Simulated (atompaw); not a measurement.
Plane-wave convergence, PAW (atompaw) potential for hydrogen

```json
{"Element": "hydrogen (H)", "Generator": "atompaw 4.2.0.5", "Type": "PAW", "Functional": "PBE", "Relativity": "scalar-relativistic", "Frozen core": "none", "Valence charge": "1", "Reference configuration": "1s1", "Partial waves": "1s (bound); 1s channel at 1.5 Ry; 2p channel at 0.4 Ry", "Local potential": "bessel scheme, radius 1.15 bohr", "Core correction": "none", "Augmentation charge": "besselshape compensation charge, radius 1.00 bohr; PAW radius 1.40 bohr; waves and projectors: bloechl"}
```

The pseudo-atom Hamiltonian at the reference potential is diagonalised in spherical Bessel functions j_l(qr) that vanish at 20 bohr, with q² up to the cutoff. All-electron valence levels (Ry): 1s -0.4772.

Q: How do the lowest levels (Ry) of each channel move with the cutoff, and are there ghosts?

A:

```json
{"cutoff (Ry)": "8", "s #1": "-0.4617", "p #1": "0.0293", "d #1": "0.0770", "f #1": "0.1190", "Σ f·Δε (mRy)": "15.6"}
{"cutoff (Ry)": "10", "s #1": "-0.4687", "p #1": "0.0293", "d #1": "0.0770", "f #1": "0.1190", "Σ f·Δε (mRy)": "8.5"}
{"cutoff (Ry)": "12", "s #1": "-0.4727", "p #1": "0.0293", "d #1": "0.0770", "f #1": "0.1190", "Σ f·Δε (mRy)": "4.5"}
{"cutoff (Ry)": "15", "s #1": "-0.4749", "p #1": "0.0293", "d #1": "0.0770", "f #1": "0.1190", "Σ f·Δε (mRy)": "2.3"}
{"cutoff (Ry)": "18", "s #1": "-0.4764", "p #1": "0.0293", "d #1": "0.0770", "f #1": "0.1190", "Σ f·Δε (mRy)": "0.8"}
{"cutoff (Ry)": "21", "s #1": "-0.4768", "p #1": "0.0293", "d #1": "0.0770", "f #1": "0.1190", "Σ f·Δε (mRy)": "0.4"}
{"cutoff (Ry)": "25", "s #1": "-0.4770", "p #1": "0.0293", "d #1": "0.0770", "f #1": "0.1190", "Σ f·Δε (mRy)": "0.2"}
{"cutoff (Ry)": "400", "s #1": "-0.4772", "p #1": "0.0293", "d #1": "0.0770", "f #1": "0.1190", "Σ f·Δε (mRy)": "0.0"}
```

Result: no extra level below or beside the all-electron valence levels (s, p, d, f tested); 10 mRy is reached at 10 Ry and 1 mRy at 18 Ry.

The atompaw run behind this needed 0.32 s on one thread (processor not recorded).
